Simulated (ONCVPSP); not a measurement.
hafnium (Hf): ONCV pseudisation with PW91, fully relativistic reference atom.

| Property | Result |
| --- | --- |
| Element | hafnium |
| Generator | ONCVPSP 4.0.1 |
| Type | optimised norm-conserving Vanderbilt (ONCV) |
| Functional | PW91 |
| Relativity | fully relativistic |
| Frozen core | [Kr] 4d10 4f14 |
| Valence charge | 12 |
| Reference configuration | 5s2 5p6 5d2 6s2 |
| Partial waves | 5s+6s: rc 1.65 bohr, ncon 5, nbas 8, qcut 7.5 1/bohr, 2 projectors; 5p: rc 1.95 bohr, ncon 4, nbas 8, qcut 8.4 1/bohr, 1 projector; 5d: rc 2.30 bohr, ncon 4, nbas 9, qcut 6.3 1/bohr, 2 projectors, debl 3.2 Ha |
| Local potential | polynomial inside 1.65 bohr (lpopt 5, dvloc0 2 Ha) |
| Core correction | none |

Open shells are filled in proportion to 2j + 1.

All-electron outer shells of the reference configuration (PW91, scalar-relativistic, ld1.x):

```json
{"shell": "5s", "level (eV)": "-67.07", "outermost node (bohr)": "0.55", "outermost maximum (bohr)": "1.01"}
{"shell": "5p", "level (eV)": "-35.62", "outermost node (bohr)": "0.60", "outermost maximum (bohr)": "1.16"}
{"shell": "4f", "level (eV)": "-16.89", "outermost node (bohr)": "–", "outermost maximum (bohr)": "0.45"}
{"shell": "6s", "level (eV)": "-5.16", "outermost node (bohr)": "1.37", "outermost maximum (bohr)": "2.89"}
{"shell": "5d", "level (eV)": "-2.74", "outermost node (bohr)": "0.67", "outermost maximum (bohr)": "1.69"}
```

Problem. Does the generator finish with these settings?

Solution. Yes, a potential is produced and its reference levels are reproduced.

Problem. Estimate the cutoffs (Ha) at which the residual kinetic energy of the hardest occupied pseudo-wave falls to 1 and 0.1 mHa per electron.

Solution. 24 Ha and 28 Ha.

Problem. What does a ghost test show?

Solution. No bound ghost flagged; GHOST(+) flags only above 600 eV.

Its largest configuration-test error is +22 meV (5s2 5p6 5d2 6s0). 2 of 4 tests not solved or not reliable.

The ONCVPSP run behind this took 7.8 s of wall time on one thread (processor not recorded).
